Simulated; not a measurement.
Redistribution: C2H5F + C2F3I → CH2FI + C3H3F3

Species: C2H5F `CCF`, singlet; C2F3I `FC(F)=C(F)I`, singlet; CH2FI (fluoroiodomethane) `FCI`, singlet; C3H3F3 `CC(F)=C(F)F`, singlet. The partners trade CH3 for I; both sit on C, so the bond types are kept.

Shapes, held fixed at every level: PBE0-D4/def2-TZVP. Programs: an electronic-structure code. The zero-point and thermal change to 298 K, harmonic and unscaled (PBE0-D4/def2-TZVP), is -0.3 kJ/mol.

| level | kind | ΔH(298 K) (kJ/mol) | less CCSD(T)/def2-TZVPP |
| --- | --- | --- | --- |
| HF/def2-SVP | Hartree–Fock | -30.2 | -8.3 |
| SPW92/def2-TZVPP | LDA | -24.0 | -2.1 |
| B3LYP-D4/def2-TZVPP | global hybrid | -23.7 | -1.8 |
| wB97M-V/def2-TZVPP | range-separated hybrid | -22.3 | -0.4 |
| B2PLYP/def2-TZVPP | double hybrid | -23.5 | -1.6 |
| MP2/def2-TZVPP | perturbation theory | -20.1 | +1.8 |
| CCSD/def2-SVP | coupled cluster or CI | -21.7 | +0.2 |
| CCSD(T)/def2-TZVPP | coupled cluster or CI | -21.9 | 0.0 |

The highest level, CCSD(T)/def2-TZVPP, gives ΔH(298 K) = -21.9 kJ/mol; the levels span -30.2 to -20.1. The column of differences is taken from that level and isn't an error. No measured value is set beside it here. For atoms past krypton def2 sets carry core potentials with scalar relativity. Outer-core shells of I are correlated, in sets that cover them unevenly.

Run times: 28 timed runs behind this (inputs of 5 to 9 atoms) needed 0.4 s to 3.1 min of wall time each (median 3.9 s), on 2 to 4 threads of Arm Neoverse V1 (where recorded). Some hosts were shared with other jobs. The program was a development build.
